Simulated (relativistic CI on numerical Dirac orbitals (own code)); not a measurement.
**No XCIV: sensitivity of the levels to the model**

Base calculation: Dirac-Coulomb-Breit CI, orbitals from a KLI potential per configuration, model QED (radiative potential, 1s self-energy scaled to tabulated hydrogen-like ionisation energies), unscaled Slater integrals.

CI space (outside the closed core 1s2): 2s2 2p5, 2s 2p6, 2s2 2p4 3s, 2s2 2p4 3p, 2s2 2p4 3d, 2p6 3s, 2p6 3p, 2s 2p5 3s, 2p6 3d, 2s 2p5 3p, 2s2 2p4 4s, 2s 2p5 3d, 2s2 2p4 4p, 2s2 2p4 4d, 2s2 2p4 4f, 2s2 2p3 3s2, 2s2 2p3 3s 3p, 2s2 2p4 5s, 2s2 2p3 3s 3d, 2s2 2p4 5p, 2s2 2p3 3p2, 2s2 2p4 5d, 2s2 2p4 5f, 2s2 2p4 5g, 2s2 2p3 3p 3d, 2s 2p5 4s, 2s 2p4 3s2, 2s2 2p3 3d2, 2s 2p5 4p, 2s 2p5 4d, 2s 2p5 4f, 2s 2p4 3s 3p, 2s 2p4 3s 3d, 2s 2p4 3p2, 2s 2p4 3p 3d, 2s 2p5 5s. Levels of other configurations are missing.

Variants: (1) P86 correlation estimate; (2) only the first 3 configurations. Shifts of the energy above 2s2 2p5 2P°_3/2, in eV, for the lowest level and the first level of each name with at least 55 % of one term (blank where a level changes its place among those of its configuration and J or its character, or is not in the variant):

```csv
Level,Base,Δ(1),Δ(2)
2s2 2p5 2P°_3/2,0.0,0.0,0.0
2s2 2p5 2P°_1/2,6619.5,0.0,-1.7
2s 2p6 2S_1/2,7435.5,0.0,-0.5
2s2 2p4 3s 4P_5/2,15782.7,+1.2,-0.7
2s2 2p4 3s 2P_3/2,15800.8,+1.2,-0.8
2s2 2p4 3s 2S_1/2,15891.3,+1.2,+0.8
2s2 2p4 3p 2P°_1/2,16118.6,+1.2,
2s2 2p4 3p 4D°_7/2,17911.2,+1.2,
2s2 2p4 3d 2D_3/2,18235.5,+1.1,
2s2 2p4 3d 4F_9/2,18516.0,+1.1,
2s2 2p4 3d 2P_1/2,18539.3,+1.1,
2s2 2p4 3s 4P_3/2,22440.4,+1.2,-1.2
2s2 2p4 3s 2D_5/2,22455.4,+1.2,-1.6
2s2 2p4 3s 2P_1/2,22455.6,+1.2,-1.6
```

At this charge energies of transitions that change n are usually good to better than 1 %, and those within a shell (Δn = 0) to a few per cent.

Ionisation energy from the two ground configurations alone: base 32160.8 eV. The NIST ASD value (theoretical) is 32200 eV.

LS names give the leading component of a level, which can be under half, so a name can repeat, a term be missing and a line seem to break the LS rules.

Timing: 3 timed runs behind this needed 0.12 to 3.9 s of wall time each, on one thread (processor not recorded).
